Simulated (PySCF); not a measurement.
The vertical singlet excitations below were computed for one of the candidates. Method used: TDDFT PBE0/def2-SVPD, vertical, gas phase, core orbitals frozen in the response (PySCF). Geometries: PBE0-D3(BJ)/def2-SVP, one conformer each.

```csv
state,E (eV),f,"main configurations (H = HOMO, L = LUMO)"
S1,2.55,0.016,H→L (99%)
S2,4.30,0.310,H→L+1 (85%)
S3,5.15,0.0006,"H→L+2 (87%), H→L+4 (10%)"
S4,5.22,0.357,H-1→L (86%)
S5,5.43,0.0005,H→L+3 (96%)
S6,5.66,0.0001,"H→L+4 (85%), H→L+2 (9%)"
S7,5.85,0.014,"H-3→L (78%), H-4→L (18%)"
S8,5.93,0.591,"H-2→L (74%), H→L+1 (9%)"
S9,6.15,0.0007,"H-4→L (54%), H→L+7 (30%), H-3→L (13%)"
S10,6.17,0.0010,"H→L+7 (62%), H-4→L (25%)"
```

Question: Which candidate is it? All have the formula C11H12.
A. `C=CC1=C[C@@H]2C(C(=C)C)=C[C@H]12`
B. `C=C1C=CC=C(C2CC2)C=C1`
C. `CC1=CC2=CC=CC=C2CC1`
D. `C=C1CC[C@H]1c1ccccc1`
E. `C=CC#C/C=C\C#CC(C)C`

Answer: B. Its S1, at 2.55 eV, is the lowest among the candidates; the nearest of the others has S1 at 3.86 eV. S1 is HOMO→LUMO (99%). Löwdin shares by element: HOMO carbon 56% or more (atoms not listed hold the other 44%); LUMO carbon 62% or more (atoms not listed hold the other 38%). At the same level the other candidates give, for their lowest levels:
- `C=CC#C/C=C\C#CC(C)C`: 3.86 eV (f 0.415); 4.27 eV (f 0.000); 4.37 eV (f 0.000); 5.04 eV (f 0.033); 5.37 eV (f 0.005); T1 2.24 eV; HOMO -6.15, LUMO -1.85 eV
- `C=C1CC[C@H]1c1ccccc1`: 5.33 eV (f 0.001); 5.70 eV (f 0.050); 6.02 eV (f 0.012); 6.08 eV (f 0.041); 6.14 eV (f 0.008); T1 4.00 eV; HOMO -6.87, LUMO -0.33 eV
- `CC1=Cc2ccccc2CC1`: 4.62 eV (f 0.283); 4.75 eV (f 0.013); 5.68 eV (f 0.256); 5.76 eV (f 0.026); 6.25 eV (f 0.030); T1 3.05 eV; HOMO -6.02, LUMO -0.77 eV
- `C=CC1=C[C@@H]2C(C(=C)C)=C[C@H]12`: 4.41 eV (f 0.002); 4.60 eV (f 0.006); 5.31 eV (f 0.009); 5.36 eV (f 0.831); 5.98 eV (f 0.164); T1 2.88 eV; HOMO -6.35, LUMO -1.13 eV

Conformer computed: `[CH2:1]=[C:2]1[CH:3]=[CH:4][CH:5]=[C:6]([CH:7]2[CH2:8][CH2:9]2)[CH:10]=[CH:11]1`: C5–C6–C7–C8 -35°.
Triplets come from the Tamm–Dancoff approximation.

Run times: 5 timed runs behind this (TDDFT PBE0/def2-SVPD; inputs of 23 atoms) needed 36 s to 3.3 min of wall time each (median 96 s), on 2 threads of various AMD EPYC and Intel Xeon processors. The hosts were shared, so the times are rough.
